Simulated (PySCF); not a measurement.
Compound: C4H4FOSi (doublet state).
Cartesian coordinates in Å at the GFN2-xTB level; atoms count from 1:
```xyz
11
C4H4FOSi angstrom
O     -2.8664    1.3605    0.7625
C     -1.7666    0.9715    0.5470
C     -0.3743    1.3270    0.8374
C      0.1889    0.2940    0.1830
Si     1.9153   -0.3405   -0.1564
F      1.6970   -1.8796   -0.5818
C     -1.1786   -0.2430   -0.2324
H      2.7332   -0.3710    1.0430
H      2.4967    0.3000   -1.3259
H     -1.4507   -1.2054    0.1981
H     -1.3892   -0.2109   -1.3004
```

The hyperfine couplings belong to this conformer and change with its torsions.

The species is `O=C1[C]=C([SiH2]F)C1` [radical].

Method used: UKS B3LYP, pcH-1 on C F H O Si, non-relativistic, mean-field spin-orbit, GIAO (PySCF). The structure is a single GFN2-xTB conformer in the gas phase; no vibrational or solvent corrections. Couplings are sensitive to structure, and on GFN2-xTB geometries they can be far from those on DFT ones. Stability of the SCF solution: not tested.

(1) Give the principal g shifts and their parts.

(2) How much does each term add to the isotropic shift?

(3) At 9.573 GHz, how far is the centre of the isotropic spectrum from where a free electron (g = 2.002319) resonates?

(4) What are the electron Larmor frequencies g μB B/h along the three axes at 340 mT?

(5) In a frozen sample, at which fields do the three g values resonate at 9.5, 34, 94 and 263 GHz (hyperfine left aside), and which band first spreads them over more than twice a line width of 0.5 mT?

## Answers

(1) 
| Δg (ppm) | 1 | 2 | 3 |
| --- | --- | --- | --- |
| relativistic mass correction | -178 | -178 | -178 |
| gauge correction | 29 | 11 | 9 |
| orbital Zeeman/spin–orbit | -1199 | 27 | 868 |
| total | -1348 | -141 | 699 |

So g = 2.00097, 2.00218, 2.00302 and g_iso = 2.00206; the tensor is rhombic: the two nearest values differ by 41 % of g3 − g1. 

(2) The mass correction -178, the orbital-Zeeman/spin–orbit term -101 and the gauge correction 16 ppm, for a total of -263 ppm. The mass correction is the largest in size. The mass correction is the same along every axis, so the anisotropy comes from the other two: their spans along these axes are 21 (gauge) and 2067 ppm (orbital Zeeman/spin–orbit).

(3) B = hν/(g μB) with μB/h = 13.99624 MHz/mT gives 341.59 mT for the free electron and 341.63 mT at g_iso, 0.04 mT higher.

(4) 9.5221, 9.5278, 9.5318 GHz for g1, g2 and g3, a range of 9.7 MHz.

(5) 
```
band    GHz  B(g3) mT  B(g2) mT  B(g1) mT  spread mT
   X    9.5    338.87    339.01    339.21       0.35
   Q   34.0   1212.78   1213.29   1214.02       1.24
   W   94.0   3352.98   3354.39   3356.41       3.43
   J  263.0   9381.22   9385.15   9390.81       9.59
```

The spread grows in proportion to the frequency. Q band is the first where it exceeds 1.0 mT.

The Mulliken spin populations are largest on C3 (+0.87), C7 (+0.14) and C4 (-0.09). C3 is the only atom above +0.15. The positive populations add up to 1.09 and the negative ones to -0.09, together 2S = 1.

The HOMO–LUMO gaps are 4.29 eV among the α and 4.69 eV among the β orbitals.

The PySCF run behind this (11 atoms in its input) took 53 s of wall time on one thread of Arm Neoverse V1, with a peak memory of 0.77 GiB. The host was shared with other jobs.
